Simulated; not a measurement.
Reactions of C₄H₈Ge, SMILES `C#CC[CH2][GeH3]`.

Isolated molecules relaxed with PBE0-D4/def2-TZVP; ΔE leaves out vibrations. CCSD(T)/CBS is the MP2 limit (def2-TZVPP, def2-QZVPP) plus CCSD(T) − MP2 in def2-TZVPP, frozen cores. This one scheme is used for every species. Functionals use def2-TZVPP. def2 core potentials past Kr. For Ge, Sn outer-core shells are correlated without core-valence functions, which leaves a few kJ/mol of doubt a bond. Scalar relativity is left out up to krypton. Each species was taken in one conformer, which may not be the lowest.

```tsv
reaction	ωB97X-V (eV)	HF/CBS(def2) (eV)	CCSD(T)/CBS(def2) (eV)
`C#CC[CH2][GeH3]` → `[CH3][GeH2][C]1=CC1`	0.25	0.53	0.39
`C#CC[CH2][GeH3]` + `[F][SnH]([F])[F]` → `[F][Sn]([F])([F])[GeH3]` + `C#CCC`	-0.89	-0.91	-0.89
`C#CC[CH2][GeH3]` → `C=[CH][GeH2][CH]=C`	-0.53	-0.54	-0.55
`C#CC[CH2][GeH3]` → `C=C=C[CH2][GeH3]`	-0.14	-0.07	-0.07
`C#CC[CH2][GeH3]` → `C#CCC` + `[GeH2]`	1.58	1.17	1.57
`C#CC[CH2][GeH3]` + NH₃ → `N[CH2][GeH3]` + `C#CC`	0.41	0.36	0.48
`C#CC[CH2][GeH3]` + `N#C[SiH3]` → `C#C[SiH2]C#N` + `C[CH2][GeH3]`	-0.50	-0.53	-0.55
`C#CC[CH2][GeH3]` + H₂O → `[OH][GeH3]` + `C#CCC`	-0.46	-0.66	-0.34
`C#CC[CH2][GeH3]` + `C=CC(=O)O` → `C#CCOC(=O)C=C` + `[CH3][GeH3]`	0.38	0.37	0.44
`C#CC[CH2][GeH3]` + NH₃ → `C#CCCN` + GeH₄	0.49	0.39	0.60
```

Largest T1 diagnostic: 0.015, for `C=CC(=O)O`.

Wall-clock times of runs on species here (3 to 14 atoms): PBE0-D4/def2-TZVPP single point (21 runs), 0.2 to 4 s each on 2 to 4 threads, plus one NVIDIA H100 GPU for 4 of the runs; PBE0-D4/def2-TZVP vibrational analysis (15 runs), 0.8 s to 2.3 min each on 2 to 4 threads. They ran on various AMD EPYC, Arm Neoverse and Intel Xeon processors (where recorded). Some hosts and some GPUs were shared with other jobs. The program was a development build.
